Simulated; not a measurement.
Isolated molecules relaxed with PBE0-D4/def2-TZVP; ΔE leaves out vibrations. CCSD(T)/CBS adds triple-zeta CCSD(T) − MP2 to the extrapolated MP2 energy (def2 sets, frozen cores). This one scheme is used for every species. DFT in def2-TZVPP. One conformer a species, not always the lowest.

Consider the hydrogenolysis of a C–N bond: `[OH][AlH][CH2]N[SiH3]` + H₂ → `[CH3][AlH][OH]` + `N[SiH3]`.

| level | ΔE (kJ/mol) |
| --- | --- |
| PBE | -115.6 |
| r2SCAN | -116.5 |

Q: What does CCSD(T)/CBS give? (An estimate is asked.)

A: the program gave: -115.4 kJ/mol. The listed levels differ from it by -0.2, -1.1 kJ/mol.

Largest T1 diagnostic among the species: 0.012.

The D4 term adds +16.7 kJ/mol with B3LYP and +9.3 kJ/mol with PBE0; it sums over pairs of atoms, weighted by their polarisabilities, and B3LYP, whose exchange is more repulsive, gets the larger term. From PBE to PBE0 (25 % exact exchange), in def2-TZVPP and without D4, ΔE moves by −4.6 kJ/mol. In def2-TZVPP, CCSD(T) changes the Hartree–Fock value by +30.9 kJ/mol (the triples alone add +6.3 kJ/mol) and MP2 changes it by +31.5 kJ/mol.

B3LYP here is the variant with VWN-RPA as its local correlation; programs differ in this.

CCSD(T)/CBS has its own doubt, a few kJ/mol and more with outer-core shells, so smaller differences from it don't rank the levels.

Wall times of runs on species here (2 to 13 atoms): PBE0-D4/def2-TZVPP single point (4 runs), 0.05 to 4.6 s each; CCSD(T)/def2-TZVPP single point (4 runs), 0.1 s to 4.9 min each. They ran on 2 to 4 threads of Arm Neoverse V1 or Arm Neoverse V2 (where recorded). Some hosts were shared, so the times are rough. The program was a development build.
